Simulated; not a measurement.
closo-1,5-C2B3 (C₂H₅B₃). The state is a singlet with charge 0. Geometry PBE0-D4/def2-SVP; atoms count from 1.

Cartesian coordinates in Å:
```
B 0.234 1.010 -0.240
B -0.691 -0.544 -0.600
C -0.850 0.353 0.658
C 0.850 -0.353 -0.658
B 0.457 -0.467 0.841
H 0.497 2.147 -0.511
H -1.468 -1.155 -1.276
H -1.665 0.692 1.289
H 1.665 -0.692 -1.289
H 0.971 -0.992 1.786
```

Q: Estimate the Mulliken populations from the PBE0/def2-TZVP orbitals of the program.

A: 
```csv
atom,charge (e)
B1,-0.05
B2,-0.05
C3,-0.19
C4,-0.19
B5,-0.05
H6,0.07
H7,0.07
H8,0.16
H9,0.16
H10,0.07
```
Mulliken values depend strongly on the basis.

Q: And the Mayer bond orders between heavy atoms (over 0.3)?

A: B1–B2 0.42 (1.84 Å); B1–C3 0.96 (1.55 Å); B1–C4 0.96 (1.55 Å); B1–B5 0.42 (1.84 Å); B2–C3 0.96 (1.55 Å); B2–C4 0.96 (1.55 Å); B2–B5 0.42 (1.84 Å); C3–B5 0.96 (1.55 Å); C4–B5 0.96 (1.55 Å).
